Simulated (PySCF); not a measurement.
GeH₃F, SMILES [F][GeH3]. Heavy atoms are numbered as in [GeH3:1][F:2]. Hydrogens are named by the atom that carries them.

Geometry: PBE0-D3(BJ)/def2-TZVP.

Method: M06-2X/def2-TZVPD (PySCF).

Mulliken values depend strongly on the basis, most of all with diffuse functions as here. ESP charges are fitted to the potential on shells at 1.4 to 2.0 van der Waals radii. Atomic charges (e), one atom of each kind:

```csv
atom,Mulliken,meta-Löwdin,ESP fit,IAO
Ge1 (GeH3),0.31,0.83,[?],0.95
F2,-0.43,-0.55,[?],-0.57
H on Ge1,0.04,-0.09,[?],-0.12
```

### Question
Fill in the missing entries. (An estimate is asked for; the answer gives what the named calculation found.)

### Answer

- Ge1 (GeH3), ESP fit: 0.48
- F2, ESP fit: -0.32
- H on Ge1, ESP fit: -0.05
